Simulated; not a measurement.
Reaction (redistribution): `C[O][Mg][S]C` + `[CH3][Al]([Cl])[O][SiH3]` → `C[O][Mg][O][SiH3]` + `C[S][Al]([CH3])[Cl]`

Computed with an electronic-structure code on PBE0-D4/def2-TZVP structures; ΔE is electronic, products minus reactants. CCSD(T)/CBS is the MP2 limit (def2-TZVPP, def2-QZVPP) plus CCSD(T) − MP2 in def2-TZVPP, frozen cores. Functionals use def2-TZVPP. For Mg outer-core shells are correlated without core-valence functions, which leaves a few kJ/mol of doubt a bond. Each species was taken in one conformer, which may not be the lowest.

```
                   species  ωB97M-V energy (Eh)
            `C[O][Mg][S]C`           -753.35204
`[CH3][Al]([Cl])[O][SiH3]`          -1109.21770
       `C[O][Mg][O][SiH3]`           -681.83551
     `C[S][Al]([CH3])[Cl]`          -1180.72906
```

Task: Work out ΔE.

Result: ΔE = (-681.83551) + (-1180.72906) − (-753.35204) − (-1109.21770) = 0.00517 Eh = +13.6 kJ/mol. CCSD(T)/CBS gives +6.6 kJ/mol.

Largest T1 diagnostic among the species: 0.011.

The D4 term adds −3.1 kJ/mol with B3LYP and −1.5 kJ/mol with PBE0; it sums over pairs of atoms, weighted by their polarisabilities, and B3LYP, whose exchange is more repulsive, gets the larger term. From BLYP to BHLYP (50 % exact exchange), in def2-TZVPP and without D4, ΔE moves by +3.7 kJ/mol.

B3LYP here is the variant with VWN-RPA as its local correlation; programs differ in this.

Wall times of runs on species here (11 atoms): PBE0-D4/def2-TZVPP single point (4 runs), 1.7 to 4.2 s each; wB97M-V/def2-TZVPP single point (4 runs), 5 to 13 s each; PBE0-D4/def2-TZVP relaxation (4 runs), 13 s to 2.9 min each; PBE0-D4/def2-TZVP vibrational analysis (4 runs), 80 s to 3.7 min each. They ran on 4 threads of Arm Neoverse V1 or Intel Xeon 6975P-C (where recorded). Some hosts were shared with other jobs. The program was a development build.
